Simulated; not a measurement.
Question: The mean radii <r> (bohr) of the occupied orbitals of an atom or ion are listed with their occupations. Method: scalar-relativistic Kohn-Sham, PBE, spin-unpolarised, spherical densities, point nucleus; computed with a radial shooting solver on a logarithmic mesh with Libxc functionals.

| orbital | occ. | <r> |
|---|---|---|
| 1s | 2 | 0.01363 |
| 2s | 2 | 0.05726 |
| 2p | 6 | 0.05340 |
| 3s | 2 | 0.1478 |
| 3p | 6 | 0.1521 |
| 3d | 10 | 0.1383 |
| 4s | 2 | 0.3201 |
| 4p | 6 | 0.3449 |
| 4d | 10 | 0.3580 |
| 4f | 14 | 0.3546 |
| 5s | 2 | 0.6669 |
| 5p | 6 | 0.7513 |
| 5d | 10 | 0.8832 |
| 6s | 2 | 1.471 |
| 6p | 6 | 1.820 |
| 7s | 2 | 4.064 |
| 5f | 3 | 1.499 |
| 6d | 1 | 3.287 |

Name the element and its charge.

Answer: Z = 92, uranium, charge 0: U in [Rn] 5f3 6d1 7s2. The 1s radius gives Z: for a bare nucleus <r> = (2 gamma + 1)/(2Z) with gamma = sqrt(1 - (Z/c)^2), 0.01349 bohr for Z = 92, and screening makes it slightly larger (0.01363 here). The occupations add up to 92, and the charge is Z minus that.

Time and hardware: the calculation behind this took 0.26 s (wall time) on one thread (processor not recorded).
